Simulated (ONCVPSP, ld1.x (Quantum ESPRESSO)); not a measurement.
Hardness and transferability of assorted potentials

Generated with ld1.x 7.5 (TM, RRKJ, ultrasoft, PAW), atompaw 4.2 or ONCVPSP 4.0.1. The cutoff is in Ry: for ld1.x and atompaw files where the sum of valence levels is converged to 10 mRy in a Bessel basis, for ONCV files where the hardest occupied wave has 1 mHa per electron of residual kinetic energy. The error is the largest all-electron minus pseudo excitation energy over each file’s own four to seven test configurations (ionisations up to +4, promotions, holes and added fractions of an electron), all of which were solved. The labels leave out finer settings (local radius, basis sizes, second energies), which also bear on the numbers. Spin-polarised tests are not counted. The rows are a selection from randomly drawn settings: files with unsolved tests, undetermined cutoffs or missed reference levels are left out.

A true bound ghost makes a file unfit for plane-wave use even where its test errors are small: the radial tests pick states by their node count and pass the ghost by.

| element | potential | cutoff (Ry) | largest error (meV) | bound ghosts |
| --- | --- | --- | --- | --- |
| Be | ONCV, LDA (Perdew-Wang 92), scalar-relativistic, rc 0.70/0.70/0.70 (spd), local smoothed, core correction no, reference 1s2 2s1.75, qcut 14.1/12.9/13.3, projectors 2/3/3 | 188 | +2.6 | none |
| Rh | ONCV, PBEsol, non-relativistic, rc 1.65/1.55/1.55 (spd), local d, core correction yes, reference 4s2 4p6 4d7, qcut 8.7/7.2/11.1, projectors 2/2/0 | 58 | -30 | none |
| Tm | ONCV, PBE, scalar-relativistic, rc 2.00/2.75/2.95 (spd), local smoothed, core correction no, reference 5s2 5p6 5d1 6s1 6p1, qcut 4.7/4.4/6.2, projectors 3/3/2 | 19 | +16 | none |
| Re | ONCV, LDA (Perdew-Wang 92), scalar-relativistic, rc 1.62/1.44/1.84 (spd), local smoothed, core correction yes, reference 5s2 5p6 5d5 6s2, qcut 7.1/8/7.3, projectors 2/1/3 | 49 | -18 | none |
| Tl | TM, LDA (PZ), scalar-relativistic, rc 1.75/2.40/2.00 (spd), local p, core correction yes, reference 5d10 6s1 6p0 | 50 | -224 | none |
| Md | ONCV, LDA (Perdew-Wang 92), scalar-relativistic, rc 1.75/2.15/1.90/1.25 (spdf), local smoothed, core correction yes, reference 5f12 6s2 6p6, qcut 7.2/5.5/5.4/15.4, projectors 2/2/3/3 | 168 | -24 | s, p |

Question: Fill in the row for Fr: ONCV, PBE, fully relativistic, rc 2.60/3.10/2.60 (spd), local d, core correction yes, reference 6s2 6p6 7s0.75 7p0.25, qcut 4/4.8/4.3, projectors 2/2/0.

Answer: cutoff 14 Ry, largest error -0.1 meV, bound ghosts: none.

Question: Fill in the row for Mo: RRKJ, LDA (PZ), scalar-relativistic, rc 2.25/1.40/1.90 (spd), local s, core correction yes, reference 4p6 4d5 5s1 5p0.

Answer: cutoff 70 Ry, largest error -555 meV, bound ghosts: none.

Question: Fill in the row for As: TM semilocal, LDA (PZ), scalar-relativistic, rc 1.70/1.45 (sp), local s, core correction no, reference 4s2 4p3.

Answer: cutoff 45 Ry, largest error +446 meV, bound ghosts: none.

Run times: 9 timed runs behind this took 1.9 to 11 s of wall time each (median 5.2 s), on one thread (processor not recorded).
